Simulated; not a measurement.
Born–Oppenheimer molecular dynamics of GeH6O (8 atoms, charge 0, multiplicity 1). It starts at the highest image of a converged band. Of that band: The profile has 2 maxima (images 5, 8) with wells between them (image 7): this band takes more than one step, which may be the mechanism or a detour left from its start path. Neighbouring images differ by up to 1.8 eV, so the band resolves the path poorly. A vibrational analysis at the climbing image gives one clearly imaginary mode, 1369i cm⁻¹: a first-order saddle point.

All numbers below come from RKS B3LYP-D4/def2-SVP.

```
ensemble                      : NVE (velocity Verlet)
time step                     : 0.5 fs
steps asked                   : 200
starting velocities drawn for : 100 K
seed                          : 8037
```

First frame:

```xyz
8
Properties=species:S:1:pos:R:3
Ge 0.050 -0.098 -0.066
O 0.132 -0.172 1.970
H -0.709 -0.247 2.454
H 1.357 0.393 -0.706
H -0.887 1.144 0.078
H -0.764 -1.127 -0.878
H 0.992 -1.627 0.682
H 0.635 -1.151 1.603
```

Question: How far do the bonds stretch over the last three quarters of this one trajectory? (Pairs bonded in most of those frames.)

Answer: 
| bond | mean (Å) | spread (Å) | shortest | longest |
| --- | --- | --- | --- | --- |
| Ge1–H4 | 1.553 | 0.012 | 1.52 | 1.58 |
| Ge1–H5 | 1.546 | 0.016 | 1.51 | 1.57 |
| Ge1–H6 | 1.557 | 0.021 | 1.52 | 1.61 |
| Ge1–H7 | 1.550 | 0.058 | 1.45 | 1.64 |
| O2–H3 | 0.974 | 0.033 | 0.92 | 1.03 |
| O2–H8 | 0.971 | 0.020 | 0.93 | 1.01 |

Mean temperature of the second half: 2226 K. The conserved energy stayed within 0.16 meV per atom of its start (net change -0.0019 meV per atom), so the integration is sound. The kinetic energy rose, since the run started high on the potential surface and went downhill. It ends in pieces (GeH4 + H2O), so much of that is their flight and rotation, not heat. A run of 0.1 ps of so small a system gives no equilibrium averages. The orbitals stay closed-shell, which can raise the energy where a bond breaks towards radicals; this wasn't checked here.

Time of the run: 6 min on 1 thread of Arm Neoverse V2, with other jobs on the host, peak memory 0.16 GiB.
